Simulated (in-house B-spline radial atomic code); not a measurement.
**Ionising Es20+ with different functionals**

Computed with a radial B-spline atomic code at the basis-set limit: scalar-relativistic (spin-free X2C) Hamiltonian, Fermi nucleus of rms radius 5.85048 fm, spin-polarised at highest spin, spherical fractional occupations for the functionals, the average over the highest-spin determinants for Hartree-Fock. The ionisation energy is the difference of two self-consistent energies, [Xe] 4f14 5d10 6s1 → [Xe] 4f14 5d10, without Breit or QED terms; ε is the level of the shell that loses the electron (its least bound occupied spin orbital). There is no spin-orbit coupling in this Hamiltonian.

```csv
method,rung,ΔSCF (eV),-ε(6s) (eV)
Hartree-Fock,Hartree-Fock,421.69,422.00
BP86,GGA,?,?
PBE,GGA,426.58,416.12
RPBE,GGA,426.27,415.79
M06-L,meta-GGA,422.48,413.24
PBE0,global hybrid,425.62,417.87
B97-1,global hybrid,?,?
```

(1) What does B97-1 give?

(2) What does BP86 give?

(3) How do they compare with the NIST value?

Answers

(1) ΔSCF 425.49 eV, and -ε(6s) = 417.28 eV.

(2) ΔSCF 426.34 eV, and -ε(6s) = 416.12 eV.

(3) NIST lists 421 eV ± 4 (tabulated theory, ground level to ground level). Errors run from +0.69 to +5.58 eV; all lie within about twice that uncertainty, so the table can't rank the methods. Hartree-Fock also lacks correlation.

Cost: 7 timed runs behind this needed 0.48 to 5.3 s of wall time each (median 0.75 s), on one thread (processor not recorded).
